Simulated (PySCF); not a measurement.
Predicted spectroscopic data

Averaged over atoms made equivalent by symmetry, fast rotation or ring inversion, in vacuum, single conformer, relativity neglected. Shieldings: GIAO PBE0/pcSseg-1; GFN2-xTB geometry; PySCF 2.14.0 with density-fitted response routines.

Chemical shifts δ = σref − σ; TMS for ¹H (31.72 ppm), ¹³C (186.93 ppm), all at this level. Splittings of carbon signals by F and P are missing where no couplings were computed. Where no couplings were computed, multiplicities follow the n + 1 count of equivalent neighbours, and m marks all less simple cases (inequivalent or close neighbours, rings, F or P nearby). Shifts are as computed. Against solution values, carbons near 30 ppm lie about +3 ppm off and those near 130 ppm about +5 ppm. Of 1309 compounds with measured shifts, 239 miss one by over three times the rms of a fit or turn the order of signals round; such compounds aren't used in these exercises.

**1.** `FC(F)(F)OC([SiH3])[SiH3]`, C₂H₇F₃OSi₂. ¹H NMR (600 MHz, computed): δ 4.44 (sept, 1H), 4.16 (d, 6H). ¹³C{¹H} NMR (computed): δ 131.3, 61.8.

**2.** `InChI=1S/C5H8N2O2Si/c1-9-5(8)4-2-6-3-7(4)10/h2-3H,1,10H3`. ¹H NMR (600 MHz, computed): δ 8.01 (m, 1H), 7.61 (m, 1H), 5.15 (s, 3H), 4.17 (s, 3H). ¹³C{¹H} NMR (computed): δ 173.0 (C), 149.9 (CH), 144.0 (CH), 130.9 (C), 54.6 (CH3).

**3.** `C=Cc1nc(OC[SiH3])no1`, C₅H₈N₂O₂Si. ¹H NMR (600 MHz, computed): δ 6.99 (m, 1H), 6.93 (m, 1H), 6.23 (m, 1H), 4.30 (q, 2H), 4.12 (t, 3H). ¹³C{¹H} NMR (computed): δ 183.6, 181.3, 134.9, 131.0, 58.8.

Run times: 3 timed runs behind this (PBE0/pcSseg-1 NMR shielding; inputs of 15 to 18 atoms) took 44 to 81 s of wall time each, on one thread of Arm Neoverse N1 or Arm Neoverse V2. The hosts were shared with other jobs, which can slow a run.
